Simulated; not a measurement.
Mc, 115 electrons, occupied as [Rn] 5f14 6d10 7s2 7p3 (a chosen configuration; the ground configuration is not known). Method: scalar-relativistic Kohn-Sham, Wu-Cohen GGA, spin-polarised, spherical densities, finite nucleus; open shells are filled with parallel spins first (spin-orbit coupling, left out, can overturn this in heavy ions); Fermi nuclear charge, rms radius 6.1 fm (estimated from 0.836 A^(1/3) + 0.57 fm); computed with a radial shooting solver on a logarithmic mesh with Libxc functionals.

Normalised radial functions P(r) = r R(r), r in bohr:

r           7s up  7p down
0.00218    0.0822   0.0067
0.003003   0.0825   0.0107
0.004135   0.0753   0.0166
0.005695   0.0570   0.0254
0.007842   0.0249   0.0373
0.01089   -0.0221   0.0525
0.01499   -0.0737   0.0672
0.02065   -0.1110   0.0747
0.02843   -0.1032   0.0631
0.03916   -0.0266   0.0210
0.05392    0.0949  -0.0466
0.07485    0.1588  -0.0984
0.1031     0.0463  -0.0638
0.142     -0.1669   0.0607
0.1955    -0.1730   0.1354
0.2692     0.1352   0.0097
0.3708     0.2816  -0.1764
0.5106    -0.0982  -0.0949
0.7088    -0.4332   0.2067
0.9761    -0.0732   0.2646
1.344      0.5776  -0.0603
1.851      0.8271  -0.4596
2.549      0.6064  -0.6247
3.511      0.2702  -0.5323
4.873      0.0671  -0.3123
6.711      0.0088  -0.1290
9.242      0.0005  -0.0373

7s up: eigenvalue -18.797 eV, 6 radial nodes at r = 0.00943, 0.0422, 0.111, 0.238, 0.480, 1.01 bohr, <r> = 2.07 bohr, 90 % of the charge inside 2.99 bohr. 7p down (empty): eigenvalue -2.981 eV, 5 radial nodes at r = 0.0436, 0.123, 0.273, 0.568, 1.28 bohr, <r> = 3.24 bohr, 90 % of the charge inside 4.89 bohr.

Cost: the calculation behind this took 0.31 s (wall time) on one thread (processor not recorded).
